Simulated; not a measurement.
A set of 12 reactions (redistribution), with CCSD(T)/CBS values in kJ/mol:

```json
{"reaction": "`[CH3][In]([CH3])[F]` + `BO[Si](O)(O)O` → `[CH3][In]([F])[O][Si](O)(O)O` + `BC`", "ΔE": "28.7"}
{"reaction": "`C=C[SiH](O)Cl` + `[OH][GeH2][C]1=CN1` → `O[SiH](Cl)C1=CN1` + `C=[CH][GeH2][OH]`", "ΔE": "-3.5"}
{"reaction": "`[F][Ga]` + `OB(O)Cl` → `[Cl][Ga]` + `OB(O)F`", "ΔE": "-78.1"}
{"reaction": "`[F][SnH2][AsH2]` + `[SiH3]CI` → `[F][SnH2][I]` + `[SiH3]C[AsH2]`", "ΔE": "-70.3"}
{"reaction": "`N[CH]([SiH3])[GeH3]` + `O[SiH2][Se][SiH3]` → `[SiH3][Se][GeH3]` + `NC([SiH3])[SiH2]O`", "ΔE": "1.9"}
{"reaction": "`O=CB[SiH2]F` + `F[SiH](F)O[SiH3]` → `O=CBO[SiH3]` + `F[SiH2][SiH](F)F`", "ΔE": "7.5"}
{"reaction": "`[F][Ge]([F])([Br])[Br]` + `C[SiH](O)O` → `[CH3][Ge]([F])([F])[Br]` + `O[SiH](O)Br`", "ΔE": "-47.6"}
{"reaction": "`[F][Sn]([F])([F])[GeH3]` + `CO/C(F)=[CH]/[AlH2]` → `C[O][Sn]([F])([F])[GeH3]` + `FC(F)=[CH][AlH2]`", "ΔE": "53.3"}
{"reaction": "`N[BH][SbH2]` + `C[CH](C)[Mg][Cl]` → `Cl[BH][SbH2]` + `C[CH](C)[Mg][NH2]`", "ΔE": "197.3"}
{"reaction": "`BN[SiH2]C=C` + `BO` → `C=C[SiH2]O` + `BNB`", "ΔE": "-5.0"}
{"reaction": "`C[SiH2][SiH2][AlH2]` + `N[SiH](O)Cl` → `C[SiH2][SiH](O)Cl` + `N[SiH2][AlH2]`", "ΔE": "55.0"}
{"reaction": "`BN[SiH2]C=C` + `C=C[SiH2]Br` → `BN[SiH3]` + `C=C[SiH](Br)C=C`", "ΔE": "-2.9"}
```

Isolated molecules relaxed with PBE0-D4/def2-TZVP; ΔE leaves out vibrations. CCSD(T)/CBS is the MP2 limit (def2-TZVPP, def2-QZVPP) plus CCSD(T) − MP2 in def2-TZVPP, frozen cores. This one scheme is used for every species. Functionals use def2-TZVPP. B3LYP here is the variant with VWN-RPA as its local correlation; programs differ in this. Elements past krypton have def2 core potentials. For As, Br, Ga, Ge, I, In, Mg, Sb, Se, Sn outer-core shells are correlated without core-valence functions, which leaves a few kJ/mol of doubt a bond. Scalar relativity is left out up to krypton. One conformer a species, not always the lowest. Close contacts that the SMILES don't draw, and that count in the energies: O···In 2.38 Å in `[CH3][In]([F])[O][Si](O)(O)O`; B···O 1.95 Å in `O=CB[SiH2]F`.

(1) Give the mean, mean absolute and largest difference (level minus CCSD(T)/CBS, kJ/mol) for: r2SCAN-D4, B3LYP-D4, ωB97X-V, ωB97M-V, B2PLYP, PBE, r2SCAN, PBE0, HF/def2-TZVPP, MP2/def2-TZVPP, SCS-MP2/def2-TZVPP, CCSD(T)/def2-TZVPP, MP2/def2-QZVPP, MP2/CBS(def2). (Best estimate.)

The largest T1 diagnostic in the set is 0.019, for `O=CB[SiH2]F` (customary mark 0.02).

CCSD(T)/CBS is a level of theory with its own doubt, and the functionals carry their triple-zeta basis error, so these figures describe this set and don't rank the functionals.

## Answers

(1) The program gave:
```json
{"level": "r2SCAN-D4", "mean": "2.0", "mean absolute": "3.9", "largest": "9.5"}
{"level": "B3LYP-D4", "mean": "1.4", "mean absolute": "5.0", "largest": "18.1"}
{"level": "ωB97X-V", "mean": "0.3", "mean absolute": "3.9", "largest": "-6.6"}
{"level": "ωB97M-V", "mean": "0.9", "mean absolute": "2.9", "largest": "6.6"}
{"level": "B2PLYP", "mean": "1.8", "mean absolute": "3.5", "largest": "15.9"}
{"level": "PBE", "mean": "3.0", "mean absolute": "5.2", "largest": "16.3"}
{"level": "r2SCAN", "mean": "2.1", "mean absolute": "4.1", "largest": "9.6"}
{"level": "PBE0", "mean": "1.8", "mean absolute": "3.9", "largest": "14.3"}
{"level": "HF/def2-TZVPP", "mean": "-1.5", "mean absolute": "11.1", "largest": "-23.6"}
{"level": "MP2/def2-TZVPP", "mean": "1.4", "mean absolute": "2.7", "largest": "8.8"}
{"level": "SCS-MP2/def2-TZVPP", "mean": "0.7", "mean absolute": "2.5", "largest": "9.9"}
{"level": "CCSD(T)/def2-TZVPP", "mean": "0.9", "mean absolute": "2.1", "largest": "8.0"}
{"level": "MP2/def2-QZVPP", "mean": "1.1", "mean absolute": "2.3", "largest": "5.8"}
{"level": "MP2/CBS(def2)", "mean": "0.5", "mean absolute": "2.3", "largest": "5.3"}
```

Wall times of runs on species here (2 to 14 atoms): PBE0-D4/def2-TZVPP single point (47 runs), 0.65 to 10 s each on 2 to 4 threads, plus one NVIDIA H100 GPU for 3 of the runs; r2SCAN-D4/def2-TZVPP single point (47 runs), 1.3 to 17 s each on 2 to 4 threads, plus one NVIDIA H100 GPU for 3 of the runs; wB97X-V/def2-TZVPP single point (47 runs), 1.7 to 32 s each on 2 to 4 threads, plus one NVIDIA H100 GPU for 3 of the runs; CCSD(T)/def2-QZVPP single point (4 runs), 6.5 to 37 s each on 2 threads, plus one NVIDIA H100 GPU for one of the runs; PBE0-D4/def2-TZVP relaxation (46 runs), 3.9 s to 4.5 min each on 2 to 4 threads, plus one NVIDIA H100 GPU for 3 of the runs; PBE0-D4/def2-TZVP vibrational analysis (39 runs), 9.5 s to 5 min each on 2 to 4 threads, plus one NVIDIA H100 GPU for 3 of the runs. They ran on various AMD EPYC, Arm Neoverse and Intel Xeon processors (where recorded). Some hosts and some GPUs were shared, so the times are rough. The program was a development build.
